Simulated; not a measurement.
Basis sets compared for closo-2,3-C2B3 (C2H5B3). Total charge 0; singlet. Geometry r2SCAN-D4/def2-SVP. The program on 2 threads of Arm Neoverse V1 on a shared host; times are rough, and most runs start from earlier orbitals.

| atom | x (Å) | y (Å) | z (Å) |
| --- | --- | --- | --- |
| B1 | -1.093 | 0.460 | 0.453 |
| B2 | 1.075 | -0.477 | -0.487 |
| B3 | -0.534 | -0.402 | -0.855 |
| C4 | 0.082 | -0.527 | 0.720 |
| C5 | 0.327 | 0.832 | -0.071 |
| H6 | 0.303 | -0.996 | 1.681 |
| H7 | 0.807 | 1.804 | 0.051 |
| H8 | -1.999 | 0.964 | 1.037 |
| H9 | 2.183 | -0.827 | -0.746 |
| H10 | -1.151 | -0.830 | -1.782 |

Another isomer (singlet) lies 2.43 eV lower at PBE0-D4/def2-TZVP; other spin states weren't run for this one.

Binding counts from free atoms (B doublet, C triplet, H doublet) in the same basis, without a counterpoise term.

```csv
level,functions,energy (Eh),HOMO (eV),LUMO (eV),binding per atom (eV),wall time
PBE-D4/def2-SVP,95,-153.3498,-6.07,-1.28,4.38,1.2 s
PBE0-D4/def2-SVP,95,-153.3794,-7.12,-0.33,4.32,1.4 s
```

**Question.** Estimate the rows for PBE-D4/def2-TZVP (with forces), PBE0-D4/def2-TZVP.

**Answer.** 
```tsv
level	functions	energy (Eh)	HOMO (eV)	LUMO (eV)	binding per atom (eV)	wall time
PBE-D4/def2-TZVP (with forces)	185	-153.5083	-6.10	-1.41	4.32	3.1 s
PBE0-D4/def2-TZVP	185	-153.5349	-7.12	-0.46	4.26	2.9 s
```
